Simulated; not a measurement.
Task: Species: Pu V. Configuration: [Rn] 5f4. Calculated with a radial shooting solver on a logarithmic mesh with Libxc functionals: scalar-relativistic Kohn-Sham, exchange-only B88, spin-polarised, spherical densities, finite nucleus; open shells are filled with parallel spins first (spin-orbit coupling, left out, can overturn this in heavy ions); Fermi nuclear charge, rms radius 5.8948 fm. Some entries of the table are withheld. Estimate them.

orbital,occ.,eigenvalue (eV),r(max) (bohr)
1s down,1,-122226.8,0.007817
1s up,1,-122226.8,0.007817
2s up,1,-23079.21,0.04673
2s down,1,-23079.20,0.04673
2p up,3,-19050.50,0.04016
2p down,3,-19050.49,0.04016
3s up,1,-5899.271,0.1324
3s down,1,-5898.808,0.1324
3p up,3,-4786.175,0.1357
3p down,3,-4785.691,0.1357
3d up,5,-3848.424,0.1110
3d down,5,-3848.048,0.1110
4s up,1,-1552.549,0.2945
4s down,1,-1552.243,0.2945
4p up,3,-1189.000,0.3157
4p down,3,-1188.743,0.3157
4d up,5,-833.0012,0.3185
4d down,5,-832.7159,0.3185
4f up,7,-459.7933,0.2754
4f down,7,-459.3383,0.2755
5s up,1,-380.3044,0.6086
5s down,1,-378.6839,0.6079
5p up,3,-266.6171,0.6771
5p down,3,-264.4733,0.6759
5d up,5,-149.3440,0.7621
5d down,5,-146.6929,0.7599
6s up,1,(1),1.277
6s down,1,(2),1.280
6p up,3,(3),1.510
6p down,3,(4),1.521
5f up,4,-42.8923,0.9683
5f down,0,-40.1320,0.9661

Result: 
(1) 6s up eigenvalue (eV): -89.3144
(2) 6s down eigenvalue (eV): -86.6554
(3) 6p up eigenvalue (eV): -60.4422
(4) 6p down eigenvalue (eV): -58.4168

The run behind this took 0.32 s on one thread (processor not recorded).
